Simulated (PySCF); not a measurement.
**ORD: `C[C@@H]1C[C@H]1S(C)(=O)=O`, C$_{5}$H$_{10}$O$_{2}$S**

Geometry:
```tsv
atom	x (Å)	y (Å)	z (Å)
C1	-2.623	0.424	-0.458
C2	-1.352	-0.298	-0.094
C3	-0.596	0.057	1.147
C4	-0.034	0.404	-0.194
S5	1.360	-0.594	-0.722
C6	2.725	-0.014	0.331
O7	1.681	-0.272	-2.085
O8	1.093	-1.968	-0.396
H9	-2.568	1.470	-0.167
H10	-2.795	0.369	-1.531
H11	-3.471	-0.033	0.049
H12	-1.327	-1.343	-0.375
H13	-0.960	0.859	1.772
H14	-0.111	-0.745	1.683
H15	0.031	1.424	-0.537
H16	3.588	-0.633	0.123
H17	2.929	1.018	0.079
H18	2.423	-0.120	1.364
```

Theory: PySCF 2.14.0, TDDFT LC-wPBE/def2-SVPD circular dichroism and optical rotation, one conformer, gas phase. Geometry: GFN2-xTB.

The molecule is flexible and this is one conformer; a measurement averages over conformers.

Stereocentres: C2 R, C4 R.

Problem. Give the optical rotatory dispersion at 633, 589.3, 546, 436, 405, 365, 355 nm.

Solution. [α] in deg dm⁻¹ (g/mL)⁻¹:
```
λ (nm)  origin-invariant length gauge  modified velocity gauge  length gauge (centre of mass)  isotropic polarisability (au)
   633                          -60.2                    -59.1                          -59.9                           83.2
 589.3                          -70.1                    -68.8                          -69.8                           83.5
   546                          -82.6                    -81.1                          -82.3                           83.8
   436                         -135.9                   -133.2                         -135.3                           85.0
   405                         -160.9                   -157.6                         -160.2                           85.5
   365                         -205.5                   -201.1                         -204.5                           86.5
   355                         -219.6                   -214.9                         -218.6                           86.7
```

Problem. And for the mirror image at 589.3 nm?

Solution. +70.1 deg dm⁻¹ (g/mL)⁻¹ (origin-invariant length gauge): the same size and the opposite sign.

Problem. What is the molar rotation [Φ] = [α]·M/100 of the geometry above at 589.3 nm?

Solution. With M = 134.19 g/mol, -94.1 deg cm² dmol⁻¹ (origin-invariant length gauge).

The first excitation lies at 8.35 eV (149 nm) with R = +25.3 × 10⁻⁴⁰ esu² cm² (velocity form).

The PySCF run behind this (18 atoms in its input) took 1.9 min of wall time on one thread of Intel Xeon Platinum 8488C, with a peak memory of 1.1 GiB. The host was shared with other jobs, which can slow a run.
